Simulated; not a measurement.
# Nudged elastic band run: H8OSW

Input file:

```yaml
crystal:
  periodic: [false, false, false]
  atoms:
    - { symbol: W, position_ang: [-0.049068, -0.188424, 0.10687] }
    - { symbol: O, position_ang: [-0.405422, -0.712255, 1.876988] }
    - { symbol: H, position_ang: [-0.188903, -0.268716, 2.717905] }
    - { symbol: H, position_ang: [1.574909, -0.476218, -0.366603] }
    - { symbol: H, position_ang: [0.760076, 1.15093, -0.596483] }
    - { symbol: H, position_ang: [-1.046314, 1.089452, -0.447843] }
    - { symbol: H, position_ang: [0.151577, -1.619657, -0.797961] }
    - { symbol: H, position_ang: [-1.370284, -0.708797, -0.835905] }
    - { symbol: S, position_ang: [1.24148, 2.067358, 1.677059] }
    - { symbol: H, position_ang: [2.46876, 1.566547, 1.363334] }
    - { symbol: H, position_ang: [1.45859, 1.869979, 3.018739] }
basis:
  gaussian: { orbitals: def2-SVP }
hamiltonian:
  xc: blyp
  dispersion: d4
neb:
  order_check: false
  images: 5
  f_tol: 0.03
  max_iterations: 60
  final_atoms:
    - { symbol: W, position_ang: [0.20570887, 0.28531863, -0.22380057] }
    - { symbol: O, position_ang: [0.1694334, -0.22168107, 2.33445134] }
    - { symbol: H, position_ang: [-0.73573791, 0.02835294, 2.61132345] }
    - { symbol: H, position_ang: [1.53912601, -0.57493387, 0.34690819] }
    - { symbol: H, position_ang: [-0.68918325, 1.4069546, 0.68089848] }
    - { symbol: H, position_ang: [-1.34359522, -0.23938407, 0.27924685] }
    - { symbol: H, position_ang: [-0.04176631, -1.39723484, -0.00132822] }
    - { symbol: H, position_ang: [0.17892634, 0.51465942, -1.95481144] }
    - { symbol: S, position_ang: [1.67768125, 1.99124566, 0.60704178] }
    - { symbol: H, position_ang: [2.91588433, 1.43171855, 0.42392529] }
    - { symbol: H, position_ang: [0.7189235, 0.54518305, 2.61224484] }
  initial_path:
    images:
      - { positions_ang: [[-0.049068, -0.188424, 0.10687], [-0.405422, -0.712255, 1.876988], [-0.188903, -0.268716, 2.717905], [1.574909, -0.476218, -0.366603], [0.760076, 1.15093, -0.596483], [-1.046314, 1.089452, -0.447843], [0.151577, -1.619657, -0.797961], [-1.370284, -0.708797, -0.835905], [1.24148, 2.067358, 1.677059], [2.46876, 1.566547, 1.363334], [1.45859, 1.869979, 3.018739]] }
      - { positions_ang: [[-0.04686293, -0.12009328, 0.07755443], [-0.23982134, -0.48490817, 2.01950216], [-0.3921474, -0.28372139, 2.70813325], [1.60813017, -0.31492284, -0.2716682], [0.49621349, 1.34601538, -0.37982853], [-1.28403536, 0.73479094, -0.25868027], [0.08325332, -1.64745462, -0.53718527], [-0.96118049, -0.45529593, -1.12319576], [1.42896229, 1.99539953, 1.38727782], [2.59711661, 1.4454874, 1.39865114], [1.30577264, 1.55490198, 2.69553924]] }
      - { positions_ang: [[-0.04465786, -0.05176257, 0.04823886], [-0.07422067, -0.25756133, 2.16201631], [-0.5953918, -0.29872678, 2.6983615], [1.64135134, -0.15362768, -0.17673339], [0.23235098, 1.54110077, -0.16317407], [-1.52175672, 0.38012987, -0.06951755], [0.01492964, -1.67525224, -0.27640954], [-0.55207698, -0.20179487, -1.41048653], [1.61644458, 1.92344106, 1.09749664], [2.72547321, 1.32442779, 1.43396829], [1.15295528, 1.23982497, 2.37233948]] }
      - { positions_ang: [[-0.04245279, 0.01656815, 0.01892329], [0.09137999, -0.0302145, 2.30453047], [-0.79863621, -0.31373216, 2.68858974], [1.67457251, 0.00766748, -0.08179859], [-0.03151154, 1.73618615, 0.0534804], [-1.75947809, 0.02546881, 0.11964518], [-0.05339404, -1.70304986, -0.01563381], [-0.14297347, 0.0517062, -1.69777729], [1.80392688, 1.85148259, 0.80771546], [2.85382982, 1.20336819, 1.46928543], [1.00013792, 0.92474795, 2.04913972]] }
      - { positions_ang: [[0.04026777, 0.10615164, -0.06198466], [0.11739779, -0.09403669, 2.3145041], [-0.77767011, -0.19970379, 2.66283431], [1.62942368, -0.18653297, 0.06110367], [-0.25073544, 1.6264423, 0.26261976], [-1.62085046, -0.06281548, 0.17284574], [-0.04951813, -1.60111152, -0.01086528], [-0.03567354, 0.20602394, -1.78345534], [1.761845, 1.89807028, 0.74082423], [2.87451466, 1.27948498, 1.12083205], [0.90639978, 0.79822632, 2.23684143]] }
      - { positions_ang: [[0.12298832, 0.19573514, -0.14289261], [0.14341559, -0.15785888, 2.32447772], [-0.75670401, -0.08567542, 2.63707888], [1.58427485, -0.38073342, 0.20400593], [-0.46995935, 1.51669845, 0.47175912], [-1.48222284, -0.15109978, 0.22604629], [-0.04564222, -1.49917318, -0.00609675], [0.0716264, 0.36034168, -1.86913339], [1.71976313, 1.94465797, 0.673933], [2.89519949, 1.35560176, 0.77237867], [0.81266164, 0.67170469, 2.42454313]] }
      - { positions_ang: [[0.20570887, 0.28531863, -0.22380057], [0.1694334, -0.22168107, 2.33445134], [-0.73573791, 0.02835294, 2.61132345], [1.53912601, -0.57493387, 0.34690819], [-0.68918325, 1.4069546, 0.68089848], [-1.34359522, -0.23938407, 0.27924685], [-0.04176631, -1.39723484, -0.00132822], [0.17892634, 0.51465942, -1.95481144], [1.67768125, 1.99124566, 0.60704178], [2.91588433, 1.43171855, 0.42392529], [0.7189235, 0.54518305, 2.61224484]] }
```

Run as:

```bash
$ dft run input.yaml --threads 2 --pin off --max-ram 3072MiB --backend cpu --events-out ev --progress --plain --runs-dir out
```

Output, in part (warnings, iteration lines):

```
NEB end point (image 0): max|allowed force component| = 1.505e-2 eV/Å (the criterion of neb.relax_end_points is 1.000e-2)
NEB end point (image 6): max|allowed force component| = 1.289e-2 eV/Å (the criterion of neb.relax_end_points is 1.000e-2)
NEB iter   1: max|band force component| = 2.871e1 eV/Å  barrier→ = 7.8145 eV  barrier← = 7.0842 eV  Δτ_max = 0.2000 Å  (456 SCF iters)
NEB iter   2: max|band force component| = 2.799e0 eV/Å  barrier→ = 4.0347 eV  barrier← = 3.3043 eV  Δτ_max = 0.1991 Å  (211 SCF iters)
NEB iter   3: max|band force component| = 2.028e0 eV/Å  barrier→ = 2.7190 eV  barrier← = 1.9886 eV  Δτ_max = 0.1029 Å  (197 SCF iters)
NEB iter   4: max|band force component| = 1.923e0 eV/Å  barrier→ = 2.5808 eV  barrier← = 1.8504 eV  Δτ_max = 0.1018 Å  (187 SCF iters)
NEB iter   5: max|band force component| = 1.295e0 eV/Å  barrier→ = 2.5668 eV  barrier← = 1.8364 eV  Δτ_max = 0.2000 Å  (194 SCF iters)
NEB iter   6: max|band force component| = 1.451e0 eV/Å  barrier→ = 2.0408 eV  barrier← = 1.3104 eV  Δτ_max = 0.1912 Å  (186 SCF iters)
NEB iter   7: max|band force component| = 2.251e0 eV/Å  barrier→ = 1.5564 eV  barrier← = 0.8260 eV  Δτ_max = 0.1000 Å  (177 SCF iters)
NEB iter   8: max|band force component| = 1.206e0 eV/Å  barrier→ = 1.2804 eV  barrier← = 0.5501 eV  Δτ_max = 0.0505 Å  (180 SCF iters)
NEB iter   9: max|band force component| = 7.882e-1 eV/Å  barrier→ = 1.2517 eV  barrier← = 0.5214 eV  Δτ_max = 0.0504 Å  (174 SCF iters)
NEB iter  10: max|band force component| = 6.476e-1 eV/Å  barrier→ = 1.2223 eV  barrier← = 0.4919 eV  Δτ_max = 0.0253 Å  (164 SCF iters)
NEB iter  11: max|band force component| = 5.846e-1 eV/Å  barrier→ = 1.2109 eV  barrier← = 0.4805 eV  Δτ_max = 0.0502 Å  (165 SCF iters)
NEB iter  12: max|band force component| = 6.776e-1 eV/Å  barrier→ = 1.1997 eV  barrier← = 0.4693 eV  Δτ_max = 0.0251 Å  (162 SCF iters)
NEB iter  13: max|band force component| = 6.175e-1 eV/Å  barrier→ = 1.2003 eV  barrier← = 0.4700 eV  CI = image 5  Δτ_max = 0.0501 Å  (162 SCF iters)
NEB iter  14: max|band force component| = 6.477e-1 eV/Å  barrier→ = 1.2171 eV  barrier← = 0.4867 eV  CI = image 5  Δτ_max = 0.1008 Å  (158 SCF iters)
NEB iter  15: max|band force component| = 7.519e-1 eV/Å  barrier→ = 1.3976 eV  barrier← = 0.6672 eV  CI = image 5  Δτ_max = 0.1007 Å  (162 SCF iters)
NEB iter  16: max|band force component| = 9.691e-1 eV/Å  barrier→ = 1.4363 eV  barrier← = 0.7059 eV  CI = image 5  Δτ_max = 0.2000 Å  (159 SCF iters)
NEB iter  17: max|band force component| = 1.164e0 eV/Å  barrier→ = 1.7481 eV  barrier← = 1.0177 eV  CI = image 5  Δτ_max = 0.1986 Å  (177 SCF iters)
NEB iter  18: max|band force component| = 1.016e0 eV/Å  barrier→ = 2.0595 eV  barrier← = 1.3292 eV  CI = image 5  Δτ_max = 0.1934 Å  (179 SCF iters)
NEB iter  19: max|band force component| = 1.305e0 eV/Å  barrier→ = 2.1265 eV  barrier← = 1.3962 eV  CI = image 5  Δτ_max = 0.2000 Å  (185 SCF iters)
NEB iter  20: max|band force component| = 8.649e-1 eV/Å  barrier→ = 1.9798 eV  barrier← = 1.2494 eV  CI = image 5  Δτ_max = 0.2000 Å  (171 SCF iters)
NEB iter  21: max|band force component| = 9.315e-1 eV/Å  barrier→ = 1.7915 eV  barrier← = 1.0612 eV  CI = image 5  Δτ_max = 0.0997 Å  (175 SCF iters)
NEB iter  22: max|band force component| = 9.343e-1 eV/Å  barrier→ = 1.7249 eV  barrier← = 0.9945 eV  CI = image 5  Δτ_max = 0.1970 Å  (164 SCF iters)
NEB iter  23: max|band force component| = 6.370e-1 eV/Å  barrier→ = 1.7347 eV  barrier← = 1.0043 eV  CI = image 5  Δτ_max = 0.1457 Å  (173 SCF iters)
NEB iter  24: max|band force component| = 6.750e-1 eV/Å  barrier→ = 1.6917 eV  barrier← = 0.9614 eV  CI = image 5  Δτ_max = 0.1671 Å  (170 SCF iters)
NEB iter  25: max|band force component| = 2.561e-1 eV/Å  barrier→ = 1.6493 eV  barrier← = 0.9190 eV  CI = image 5  Δτ_max = 0.1788 Å  (169 SCF iters)
NEB iter  26: max|band force component| = 5.241e-1 eV/Å  barrier→ = 1.6235 eV  barrier← = 0.8931 eV  CI = image 5  Δτ_max = 0.0881 Å  (174 SCF iters)
NEB iter  27: max|band force component| = 4.554e-1 eV/Å  barrier→ = 1.6123 eV  barrier← = 0.8819 eV  CI = image 5  Δτ_max = 0.0629 Å  (163 SCF iters)
NEB iter  28: max|band force component| = 4.272e-1 eV/Å  barrier→ = 1.6076 eV  barrier← = 0.8772 eV  CI = image 5  Δτ_max = 0.0903 Å  (163 SCF iters)
NEB iter  29: max|band force component| = 2.052e-1 eV/Å  barrier→ = 1.6021 eV  barrier← = 0.8717 eV  CI = image 5  Δτ_max = 0.1790 Å  (166 SCF iters)
NEB iter  30: max|band force component| = 4.574e-1 eV/Å  barrier→ = 1.5982 eV  barrier← = 0.8678 eV  CI = image 5  Δτ_max = 0.0886 Å  (164 SCF iters)
NEB iter  31: max|band force component| = 3.298e-1 eV/Å  barrier→ = 1.5883 eV  barrier← = 0.8580 eV  CI = image 5  Δτ_max = 0.0887 Å  (161 SCF iters)
NEB iter  32: max|band force component| = 2.139e-1 eV/Å  barrier→ = 1.5772 eV  barrier← = 0.8469 eV  CI = image 5  Δτ_max = 0.0888 Å  (159 SCF iters)
NEB iter  33: max|band force component| = 2.081e-1 eV/Å  barrier→ = 1.5626 eV  barrier← = 0.8323 eV  CI = image 5  Δτ_max = 0.0888 Å  (158 SCF iters)
NEB iter  34: max|band force component| = 4.185e-1 eV/Å  barrier→ = 1.5405 eV  barrier← = 0.8102 eV  CI = image 5  Δτ_max = 0.0439 Å  (160 SCF iters)
NEB iter  35: max|band force component| = 1.707e-1 eV/Å  barrier→ = 1.5235 eV  barrier← = 0.7931 eV  CI = image 5  Δτ_max = 0.0890 Å  (163 SCF iters)
NEB iter  36: max|band force component| = 3.269e-1 eV/Å  barrier→ = 1.4720 eV  barrier← = 0.7417 eV  CI = image 5  Δτ_max = 0.0891 Å  (168 SCF iters)
NEB iter  37: max|band force component| = 5.066e-1 eV/Å  barrier→ = 1.4115 eV  barrier← = 0.6811 eV  CI = image 5  Δτ_max = 0.0891 Å  (162 SCF iters)
NEB iter  38: max|band force component| = 6.851e-1 eV/Å  barrier→ = 1.3688 eV  barrier← = 0.6385 eV  CI = image 5  Δτ_max = 0.1807 Å  (165 SCF iters)
NEB iter  39: max|band force component| = 6.417e-1 eV/Å  barrier→ = 1.3354 eV  barrier← = 0.6051 eV  CI = image 5  Δτ_max = 0.1976 Å  (166 SCF iters)
NEB iter  40: max|band force component| = 6.107e-1 eV/Å  barrier→ = 1.2086 eV  barrier← = 0.4782 eV  CI = image 5  Δτ_max = 0.1001 Å  (171 SCF iters)
NEB iter  41: max|band force component| = 5.385e-1 eV/Å  barrier→ = 1.1365 eV  barrier← = 0.4061 eV  CI = image 5  Δτ_max = 0.1986 Å  (165 SCF iters)
NEB iter  42: max|band force component| = 3.838e-1 eV/Å  barrier→ = 0.9809 eV  barrier← = 0.2505 eV  CI = image 5  Δτ_max = 0.1985 Å  (174 SCF iters)
NEB iter  43: max|band force component| = 5.536e-1 eV/Å  barrier→ = 0.9418 eV  barrier← = 0.2115 eV  CI = image 5  Δτ_max = 0.1993 Å  (173 SCF iters)
NEB iter  44: max|band force component| = 7.443e-1 eV/Å  barrier→ = 0.8727 eV  barrier← = 0.1423 eV  CI = image 5  Δτ_max = 0.1004 Å  (178 SCF iters)
NEB iter  45: max|band force component| = 7.680e-1 eV/Å  barrier→ = 0.8502 eV  barrier← = 0.1198 eV  CI = image 5  Δτ_max = 0.1007 Å  (167 SCF iters)
NEB iter  46: max|band force component| = 7.534e-1 eV/Å  barrier→ = 0.8344 eV  barrier← = 0.1040 eV  CI = image 5  Δτ_max = 0.1978 Å  (167 SCF iters)
NEB iter  47: max|band force component| = 8.253e-1 eV/Å  barrier→ = 0.8265 eV  barrier← = 0.0961 eV  CI = image 5  Δτ_max = 0.1978 Å  (184 SCF iters)
NEB iter  48: max|band force component| = 3.870e-1 eV/Å  barrier→ = 0.6891 eV  barrier← = -0.0412 eV  CI = image 5  Δτ_max = 0.1996 Å  (171 SCF iters)
NEB iter  49: max|band force component| = 6.149e-1 eV/Å  barrier→ = 0.6836 eV  barrier← = -0.0468 eV  CI = image 5  Δτ_max = 0.1014 Å  (172 SCF iters)
NEB iter  50: max|band force component| = 6.075e-1 eV/Å  barrier→ = 0.7017 eV  barrier← = -0.0287 eV  CI = image 5  Δτ_max = 0.2000 Å  (161 SCF iters)
NEB iter  51: max|band force component| = 5.886e-1 eV/Å  barrier→ = 0.7399 eV  barrier← = 0.0096 eV  CI = image 5  Δτ_max = 0.1012 Å  (177 SCF iters)
NEB iter  52: max|band force component| = 4.492e-1 eV/Å  barrier→ = 0.7569 eV  barrier← = 0.0265 eV  CI = image 5  Δτ_max = 0.2000 Å  (160 SCF iters)
NEB iter  53: max|band force component| = 4.908e-1 eV/Å  barrier→ = 0.7835 eV  barrier← = 0.0531 eV  CI = image 5  Δτ_max = 0.1006 Å  (171 SCF iters)
NEB iter  54: max|band force component| = 4.489e-1 eV/Å  barrier→ = 0.8020 eV  barrier← = 0.0717 eV  CI = image 5  Δτ_max = 0.1932 Å  (162 SCF iters)
NEB iter  55: max|band force component| = 4.559e-1 eV/Å  barrier→ = 0.8040 eV  barrier← = 0.0737 eV  CI = image 5  Δτ_max = 0.0965 Å  (169 SCF iters)
NEB iter  56: max|band force component| = 3.026e-1 eV/Å  barrier→ = 0.7963 eV  barrier← = 0.0660 eV  CI = image 5  Δτ_max = 0.1942 Å  (160 SCF iters)
NEB iter  57: max|band force component| = 2.300e-1 eV/Å  barrier→ = 0.7935 eV  barrier← = 0.0631 eV  CI = image 5  Δτ_max = 0.1916 Å  (181 SCF iters)
NEB iter  58: max|band force component| = 2.517e-1 eV/Å  barrier→ = 0.7978 eV  barrier← = 0.0675 eV  CI = image 5  Δτ_max = 0.0970 Å  (169 SCF iters)
NEB iter  59: max|band force component| = 2.945e-1 eV/Å  barrier→ = 0.7978 eV  barrier← = 0.0674 eV  CI = image 5  Δτ_max = 0.0967 Å  (161 SCF iters)
NEB iter  60: max|band force component| = 2.487e-1 eV/Å  barrier→ = 0.7912 eV  barrier← = 0.0608 eV  CI = image 5  Δτ_max = 0.0714 Å  (160 SCF iters)
Error: NEB band did not converge after 60 iterations: max|band force component| = 2.49e-1 eV/Å (threshold 3.0e-2); raise `neb.max_iterations` in a new run, which can start from the last band evaluated (`neb.initial_path`, with `crystal.atoms` and `neb.final_atoms` set to its first and last images), …
```

The run ended unconverged. The band didn't meet its force threshold, so its energies are provisional: the largest band force was still 0.25 eV/Å, and over the last iterations the top stayed at 0.80 eV. Neighbouring images lie up to 3.5 Å apart, so the band is torn or far too coarse. The orbitals stay closed-shell, which can raise the energy where a bond breaks towards radicals; this wasn't checked here.

Final band (atoms are numbered from 1 in the order of the input):

```
image  path coordinate (Å)  energy (kJ/mol)  S9–H11 (Å)  O2–H11 (Å)
    0                 0.00              0.0        1.37        3.38
    1                 3.45             11.8        1.36        4.37
    2                 6.90             13.3        1.36        4.99
    3                10.36             11.1        1.37        3.89
    4                13.81             38.0        2.98        0.98
    5                17.26             76.3        3.49        0.98
    6                18.47             70.5        2.65        0.98
```

Time of the run: 13 min on 2 threads of Arm Neoverse V1, on a shared host, peak memory 0.17 GiB.
